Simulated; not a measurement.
Results of a calculation; reference values are marked as such.
Question: All-electron atom: the radium ion Ra3+ in [Xe] 4f14 5d10 6p6 6s(up 0.5, down 0.5) (fractional occupations, a model configuration). Code: a radial shooting solver on a logarithmic mesh with Libxc functionals. Model: scalar-relativistic Kohn-Sham, r2SCAN, spin-polarised, spherical densities, finite nucleus; meta-GGA in the generalised Kohn-Sham scheme; Fermi nuclear charge, rms radius 5.7211 fm. Some entries of the table are withheld. Estimate them.

orbital  occ.  eigenvalue (Ry)  <1/r> (bohr^-1)  <r> (bohr)
1s          2              (1)            113.5     0.01457
2s          2        -1412.563            26.74     0.06119
2p          6        -1190.830            22.83     0.05640
3s          2        -352.8771            9.898      0.1577
3p          6        -290.3408            8.782      0.1610
3d         10        -232.0933            8.179      0.1463
4s          2        -88.64303            4.292      0.3438
4p          6        -68.10026            3.819      0.3683
4d         10        -46.00899            3.445      0.3840
4f         14              (2)            3.085      0.3878
5s          2        -20.03151            1.883      0.7333
5p          6        -13.90178            1.632      0.8253
5d         10         -7.09460            1.328      0.9908
6s          1         -4.41352           0.7908       1.651
6p          6         -2.95603           0.6464       1.980

Answer: 
(1) 1s eigenvalue (Ry): -7663.599
(2) 4f eigenvalue (Ry): -22.17516

The run behind this needed 0.34 s of wall time on one thread (processor not recorded).
